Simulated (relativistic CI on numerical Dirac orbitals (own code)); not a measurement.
**Calculated levels, Cn⁸⁷⁺**

These numbers are calculated, not measured: Dirac-Coulomb-Breit CI, KLI orbitals optimised for each configuration, model QED (radiative potential, 1s self-energy scaled to tabulated hydrogen-like ionisation energies up to Z = 110 and extrapolated), unscaled Slater integrals (own radial code, finite nucleus).

CI space (outside the closed core [Ne]): 3s2 3p6 3d7, 3s2 3p5 3d8, 3s2 3p4 3d9, 3s 3p6 3d8, 3p6 3d9, 3s2 3p6 3d6 4s, 3s 3p5 3d9, 3s2 3p6 3d6 4p, 3s2 3p6 3d6 4d, 3s2 3p4 3d8 4s, 3s2 3p5 3d7 4s, 3s2 3p6 3d6 4f, 3s2 3p6 3d5 4s2, 3s2 3p4 3d8 4p, 3s2 3p5 3d7 4p, 3s2 3p6 3d5 4s 4p, 3s2 3p4 3d8 4d, 3s 3p5 3d8 4s, 3s2 3p6 3d5 4s 4d, 3s2 3p5 3d7 4d, 3s2 3p6 3d6 5s, 3s2 3p6 3d5 4p2, 3s2 3p5 3d6 4s2, 3s2 3p5 3d7 4f, 3s2 3p6 3d6 5p, 3s 3p6 3d7 4s, 3s2 3p6 3d6 5d, 3s2 3p6 3d6 5f, 3s 3p5 3d8 4d, 3s 3p6 3d7 4p, 3p6 3d8 4s, 3s2 3p5 3d7 5s, 3p6 3d8 4p, 3p6 3d7 4s2. Levels of other configurations are missing.

The lowest level is 3s2 3p6 3d7 4F_9/2, with 51 % of that term; Hund's rules for 3s2 3p6 3d7 give 4F with J = 9/2, in agreement.

```tsv
No.	Configuration	Term	J	E (eV)	%	Lifetime (s)	jj configuration (%)
1	3s2 3p6 3d7	4F	9/2	0.00	51		3d5/2^3 (100)
2	3s2 3p6 3d7	2P	3/2	24.70	49		3d5/2^3 (100)
3	3s2 3p6 3d7	2D	5/2	39.38	54	3.10e-02	3d5/2^3 (100)
4	3s2 3p6 3d7	4F	7/2	482.74	79	6.87e-10	3d3/2^3 3d5/2^4 (100)
5	3s2 3p6 3d7	4F	9/2	490.58	42	1.32e-09	3d3/2^3 3d5/2^4 (100)
6	3s2 3p6 3d7	4P	3/2	501.76	38	7.12e-10	3d3/2^3 3d5/2^4 (100)
7	3s2 3p6 3d7	2H	11/2	503.10	100	1.58e-08	3d3/2^3 3d5/2^4 (100)
8	3s2 3p6 3d7	4P	5/2	505.74	51	1.31e-09	3d3/2^3 3d5/2^4 (100)
9	3s2 3p6 3d7	2P	1/2	506.44	52	1.07e-09	3d3/2^3 3d5/2^4 (100)
10	3s2 3p6 3d7	2F	7/2	520.12	65	6.40e-09	3d3/2^3 3d5/2^4 (100)
11	3s2 3p6 3d7	2F	5/2	526.45	56	2.61e-09	3d3/2^3 3d5/2^4 (100)
12	3s2 3p6 3d7	2D	3/2	561.37	89	2.55e-09	3d3/2^3 3d5/2^4 (100)
13	3s2 3p6 3d7	4F	5/2	976.22	72	4.07e-10	3d3/2^2 3d5/2^5 (100)
14	3s2 3p6 3d7	4P	3/2	985.20	37	4.71e-10	3d3/2^2 3d5/2^5 (100)
15	3s2 3p6 3d7	2H	9/2	987.62	54	7.81e-10	3d3/2^2 3d5/2^5 (100)
16	3s2 3p6 3d7	2G	7/2	992.34	49	7.81e-10	3d3/2^2 3d5/2^5 (100)
17	3s2 3p6 3d7	4P	1/2	994.07	52	6.34e-10	3d3/2^2 3d5/2^5 (100)
18	3s2 3p6 3d7	2D	5/2	1039.26	61	7.08e-10	3d3/2^2 3d5/2^5 (100)
19	3s2 3p5 3d8	4G°	11/2	1086.81	84	1.60e-12	3p3/2^3 3d5/2^4 (100)
20	3s2 3p5 3d8	2D°	5/2	1108.19	54	3.72e-13	3p3/2^3 3d5/2^4 (100)
21	3s2 3p5 3d8	2F°	7/2	1110.60	52	6.99e-13	3p3/2^3 3d5/2^4 (100)
22	3s2 3p5 3d8	4F°	9/2	1118.22	56	1.42e-13	3p3/2^3 3d5/2^4 (100)
23	3s2 3p5 3d8	2P°	1/2	1141.79	58	1.14e-13	3p3/2^3 3d5/2^4 (100)
24	3s2 3p5 3d8	2F°	7/2	1164.75	45	6.60e-14	3p3/2^3 3d5/2^4 (100)
25	3s2 3p5 3d8	2P°	3/2	1168.89	61	2.66e-13	3p3/2^3 3d5/2^4 (100)
26	3s2 3p5 3d8	2D°	5/2	1170.06	58	1.20e-13	3p3/2^3 3d5/2^4 (100)
27	3s2 3p5 3d8	2P°	3/2	1186.92	46	7.02e-14	3p3/2^3 3d5/2^4 (100)
28	3s2 3p6 3d7	2D	3/2	1481.59	48	3.33e-10	3d3/2 3d5/2^6 (100)
29	3s2 3p5 3d8	4G°	9/2	1581.11	63	3.68e-13	3p3/2^3 3d3/2^3 3d5/2^5 (100)
30	3s2 3p5 3d8	4F°	7/2	1590.93	33	2.78e-13	3p3/2^3 3d3/2^3 3d5/2^5 (100)
31	3s2 3p5 3d8	4P°	5/2	1611.80	38	1.88e-13	3p3/2^3 3d3/2^3 3d5/2^5 (100)
32	3s2 3p5 3d8	2H°	11/2	1611.90	84	3.35e-13	3p3/2^3 3d3/2^3 3d5/2^5 (100)
33	3s2 3p5 3d8	2D°	3/2	1612.71	43	1.42e-13	3p3/2^3 3d3/2^3 3d5/2^5 (100)
34	3s2 3p5 3d8	4D°	5/2	1613.50	50	1.92e-13	3p3/2^3 3d3/2^3 3d5/2^5 (100)
35	3s2 3p5 3d8	2S°	1/2	1614.34	37	1.42e-13	3p3/2^3 3d3/2^3 3d5/2^5 (100)
36	3s2 3p5 3d8	2G°	7/2	1621.83	47	1.56e-13	3p3/2^3 3d3/2^3 3d5/2^5 (100)
37	3s2 3p5 3d8	2D°	5/2	1639.69	37	8.58e-14	3p3/2^3 3d3/2^3 3d5/2^5 (100)
38	3s2 3p5 3d8	2G°	7/2	1643.02	37	7.51e-14	3p3/2^3 3d3/2^3 3d5/2^5 (99)
39	3s2 3p5 3d8	2G°	9/2	1648.25	66	7.67e-14	3p3/2^3 3d3/2^3 3d5/2^5 (100)
40	3s2 3p5 3d8	4S°	3/2	1648.61	38	7.92e-14	3p3/2^3 3d3/2^3 3d5/2^5 (100)
41	3s2 3p5 3d8	2D°	3/2	1665.65	55	1.00e-13	3p3/2^3 3d3/2^3 3d5/2^5 (100)
42	3s2 3p5 3d8	2F°	5/2	1671.82	74	1.02e-13	3p3/2^3 3d3/2^3 3d5/2^5 (100)
43	3s2 3p5 3d8	2P°	1/2	1676.34	68	1.09e-13	3p3/2^3 3d3/2^3 3d5/2^5 (100)
44	3s2 3p5 3d8	4D°	3/2	2099.75	29	1.14e-13	3p3/2^3 3d3/2^2 3d5/2^6 (100)
45	3s2 3p5 3d8	2G°	7/2	2111.68	37	1.12e-13	3p3/2^3 3d3/2^2 3d5/2^6 (100)
```

Energies count from the lowest computed level; ° marks odd parity; lifetimes are radiative, by E1, M1, E2, M2 decay to levels of this space only; some are left blank where a channel outside the calculation adds to the decay or the decay crosses a small, uncertain gap. Filled j subshells are mostly left out of the jj labels.

The mean weight of the leading LS term, summed over parents, in these 45 levels is 54 %, and that of the leading jj configuration (from the same eigenvectors) 100 %, so jj coupling describes them better and the LS labels are nominal.

At this charge energies of transitions that change n are usually good to better than 1 %, and those within a shell (Δn = 0) to a few per cent.

LS names give the leading component of a level, which can be under half, so a name can repeat, a term be missing and a line seem to break the LS rules.

Timing: the run behind this needed 17 s on one thread (processor not recorded).
